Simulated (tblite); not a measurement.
Compound: C2H3ClF2O2S.
Geometry (GFN2-xTB, Å), atoms numbered from 1 in this order:
```
atom  x, y, z in Å
O1     1.0234   -1.5254   -0.8486
S2     1.2795   -0.4357    0.0269
O3     1.6802   -0.6641    1.3701
Cl4    2.7096    0.7085   -0.8252
C5    -0.1719    0.7263   -0.0112
F6    -0.1312    1.3794   -1.1907
C7    -1.3806   -0.1792    0.0795
F8    -1.1836   -1.0220    1.1319
H9    -0.0560    1.4344    0.8113
H10   -2.3130    0.3688    0.2585
H11   -1.4510   -0.7883   -0.8285
```

Calculated harmonic vibrations of the isolated species, GFN2-xTB (tblite), most abundant isotopes, no scaling. Against measured fundamentals such values can be off by several per cent, at times by over 20. One conformer, not necessarily the lowest.

Harmonic wavenumbers (cm⁻¹): 45.7, 66.6, 126.3, 169.8, 190.2, 267.4, 307.0, 330.8, 367.7, 468.9, 479.4, 529.4, 660.4, 922.8, 1057.1, 1075.3, 1095.4, 1117.4, 1147.1, 1185.9, 1235.3, 1311.6, 1316.1, 1414.5, 2940.9, 2955.4, 2974.1.

A = 2311, B = 1240, C = 976.2 MHz; mass 163.951 u (most abundant isotopes); point group C1, symmetry number 1.

**Question.** What is the zero-point energy?

**Answer.** ½Σν̃ = 12879 cm⁻¹ = 154.07 kJ/mol.

**Question.** Entropy at 500 K, 1 bar (ideal gas, RRHO, classical rotation)?

**Answer.** Translation 183.20, rotation 128.33, vibration 166.66: S = 478.2 J/(mol K).

**Question.** And Cp and H(500 K) − H(0)?

**Answer.** Cp = 171.74 J/(mol K), of which vibrations give 138.48 (their classical limit is 27 R = 224.5); H(500 K) − H(0) = 57.02 kJ/mol without the zero-point energy, 40.40 from vibrations.

**Question.** How do the functions run with temperature in this model?

**Answer.** 
| T (K) | S (J/(mol K)) | Cp (J/(mol K)) | H − H(0) (kJ/mol) | G − H(0) (kJ/mol) | ln q(vib) |
| --- | --- | --- | --- | --- | --- |
| 50 | 247.3 | 52.7 | 2.07 | -10.30 | 0.51 |
| 100 | 290.5 | 73.8 | 5.24 | -23.80 | 1.60 |
| 298.15 | 399.9 | 131.7 | 26.12 | -93.12 | 6.16 |
| 373.15 | 431.3 | 148.5 | 36.64 | -124.31 | 7.77 |
| 750 | 554.0 | 201.1 | 103.99 | -311.49 | 14.86 |
| 1000 | 614.4 | 218.1 | 156.57 | -457.79 | 18.82 |

q(vib) and H(0) count from the zero-point level.

**Question.** Which modes carry the vibrational entropy at 500 K?

**Answer.** 45.7 cm⁻¹: 25.19; 66.6 cm⁻¹: 22.06; 126.3 cm⁻¹: 16.78; 169.8 cm⁻¹: 14.35; 190.2 cm⁻¹: 13.43; 267.4 cm⁻¹: 10.70 J/(mol K); the other 21 give 64.16 together.

**Question.** What must be added to the electronic energy to get the Gibbs energy at 500 K and 1 bar?

**Answer.** ZPE + [H(500 K) − H(0)] − T·S = 154.07 + 57.02 − 239.10 = -28.01 kJ/mol.

Hindered rotation and anharmonicity are outside this model. Other conformers, if any are populated, would add a mixing term that is left out. The structure is chiral; the term R ln 2 for an equal mix with its mirror image is left out.

Run time: the GFN2-xTB harmonic vibrations run behind this (11 atoms in its input) took 0.29 s on one thread of Arm Neoverse V2. The host was shared with other jobs, which can slow a run.
